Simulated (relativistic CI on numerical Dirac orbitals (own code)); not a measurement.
At⁷⁸⁺: sensitivity of the levels to the model

Base calculation: Dirac-Coulomb-Breit CI, orbitals from a KLI potential per configuration, model QED (radiative potential, 1s self-energy scaled to tabulated hydrogen-like ionisation energies), unscaled Slater integrals.

Configurations in the expansion (outside the closed core 1s2): 2s2 2p3, 2s 2p4, 2p5, 2s2 2p2 3s, 2p4 3s, 2s2 2p2 3p, 2p4 3p, 2p4 3d, 2s2 2p2 3d, 2s 2p3 3s, 2s 2p3 3p, 2s 2p3 3d, 2s2 2p2 4s, 2s2 2p2 4p, 2s2 2p2 4d, 2s2 2p2 4f, 2s2 2p 3s2, 2s2 2p 3s 3p, 2s2 2p 3s 3d, 2s2 2p2 5s, 2s 2p3 4s, 2s2 2p 3p2, 2s2 2p2 5p, 2s2 2p2 5d, 2s2 2p2 5f, 2s2 2p2 5g, 2s 2p3 4p, 2s2 2p 3p 3d, 2s 2p3 4d, 2s 2p3 4f, 2s 2p2 3s2, 2s2 2p 3d2, 2s 2p2 3s 3p, 2s 2p2 3s 3d, 2s 2p2 3p2, 2s 2p2 3p 3d. Levels of other configurations are missing.

Variants: (1) QED terms removed. Shifts of the energy above 2s2 2p3 2P°_3/2, in eV, for the lowest level and the first level of each name with at least 55 % of one term (blank where a level changes its place among those of its configuration and J or its character, or is not in the variant):

```tsv
Level	Base	Δ(1)
2s2 2p3 2P°_3/2	0.0	0.0
2s2 2p3 4S°_3/2	2679.4	-1.4
2s2 2p3 2D°_5/2	2702.0	-1.4
2s2 2p3 2P°_1/2	2769.5	-1.3
2s 2p4 4P_5/2	3117.0	+28.1
2s 2p4 2S_1/2	3247.7	+28.1
2s 2p4 4P_3/2	5832.3	+26.8
2s 2p4 2D_5/2	5876.0	+26.8
2s 2p4 2P_1/2	5961.8	+26.8
2s 2p4 2D_3/2	5967.6	+26.8
2p5 2P°_3/2	6451.0	+55.9
2p5 2P°_1/2	9168.2	+55.0
2s2 2p2 3s 4P_3/2	14295.7	-5.1
2s2 2p2 3s 2P_1/2	14308.2	-5.2
2s2 2p2 3s 2D_5/2	14315.0	-5.1
2s2 2p2 3s 2D_3/2	14323.9	-5.1
2s2 2p2 3p 2F°_7/2	15238.1	+2.9
2s2 2p2 3p 2D°_5/2	15274.0	+2.9
2s2 2p2 3d 4D_1/2	15353.5	+4.7
2s2 2p2 3d 2G_7/2	15362.2	+4.7
2s2 2p2 3d 2G_9/2	15551.1	+4.3
2s2 2p2 3d 2F_7/2	15581.4	+4.6
```

At this charge energies of transitions that change n are usually good to better than 1 %, and those within a shell (Δn = 0) to a few per cent.

Ionisation energy from the two ground configurations alone: base 22419.2 eV; QED terms removed 22425.2 eV. The NIST ASD value (theoretical) is 22420 eV.

LS names give the leading component of a level, which can be under half, so a name can repeat, a term be missing and a line seem to break the LS rules.

Timing: of two timed runs behind this, the shorter took 1.2 s of wall time and the longer 2.7 s, on one thread (processor not recorded).
